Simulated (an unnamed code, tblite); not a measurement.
Removing and adding an electron: CuBr2(NCMe)2 (C₄H₆Br₂CuN₂). The state is a doublet with charge 0. Geometry: PBE-D4/def2-SVP. The unnamed code, gas phase; energy differences of separate SCF runs; the oxidised species is a triplet (the singlet lies 0.36 eV higher at PBE0-D4/def2-TZVP); the reduced species is a singlet (the triplet lies 2.76 eV higher at PBE0-D4/def2-TZVP).

```xyz
15

Cu    0.170   -0.728    1.043
Br   -0.777   -2.761    1.755
N     0.297   -1.233   -0.925
C     0.354   -1.939   -1.854
C     0.410   -2.872   -2.964
H     0.227   -3.900   -2.587
H     1.406   -2.840   -3.450
H    -0.365   -2.625   -3.717
Br    1.653   -0.455    2.851
N    -0.370    1.229    0.924
C    -0.497    2.332    1.288
C    -0.608    3.684    1.803
H    -0.298    4.422    1.037
H     0.049    3.789    2.690
H    -1.653    3.898    2.105
```

The xTB rows come from tblite. Correlated methods freeze 33 core orbitals; core or outer-core shells of Br are correlated, in sets that lack core-valence functions. HOMO above LUMO, or a gap near zero within one spin, warns that the state may not be the lowest or that an electron is smeared out. No other spin state of charge 0 was run.

| level | −HOMO (eV) | vertical IE (eV) | −LUMO (eV) | vertical EA (eV) | HOMO–LUMO gap (eV) | IE − EA (eV) | remarks |
| --- | --- | --- | --- | --- | --- | --- | --- |
| GFN1-xTB | – | 12.38 | – | 6.36 | – | 6.02 | – |
| PBE0-D4/def2-TZVP | 6.18 | 7.97 | 3.48 | 1.98 | 2.70 | 6.00 | – |
| B2PLYP/def2-TZVP | – | 8.02 | – | 2.43 | – | 5.59 | test for broken spin undecided (-1 singlet) |

Question: Estimate the rows for GFN2-xTB, PBE-D4/def2-TZVP.

Answer: 
```
           level  −HOMO (eV)  vertical IE (eV)  −LUMO (eV)  vertical EA (eV)  HOMO–LUMO gap (eV)  IE − EA (eV)                                                                   remarks
        GFN2-xTB           –             12.71           –              7.13                   –          5.58                                                                         –
PBE-D4/def2-TZVP        5.15              7.77        4.48              1.98                0.67          5.79  HOMO above zero (-1 singlet), gap within one spin near zero (+1 triplet)
```

Relaxing the oxidised species (PBE-D4/def2-SVP) changes its energy by -0.52 eV at PBE-D4/def2-TZVP, so the adiabatic ionisation energy to this nearest minimum is 7.25 eV. On the way Br2–Br9 forms. At PBE0-D4/def2-TZVP it is 7.29 eV. In the charge 1 triplet, Br2 and Br9 lie 2.88 Å apart (atoms count from 1), so these atoms are partly bonded to each other.    A HOMO above zero means that the electron is unbound at that level or that self-interaction error raises the level; the energy of removing that electron tells which. HOMO and LUMO are the levels of the spin that leaves or enters (xTB has no such levels and no spin-polarisation term). Other spin states of the ions may lie lower, which would lower the ionisation energy or raise the affinity. Raw xTB energy differences between charge states are shifted by several eV; the methods need an empirical correction for them. Sets without diffuse functions give affinities that are too small.

Cost (inputs of 15 atoms), wall time on Arm Neoverse V2. For example: PBE-D4/def2-TZVP single point in the unnamed code (4 runs), 6.5 to 32 s each on 4 threads; PBE0-D4/def2-TZVP single point in the unnamed code (3 runs), 17 to 69 s each on 4 threads. The hosts were shared, and the unnamed code was a development build.
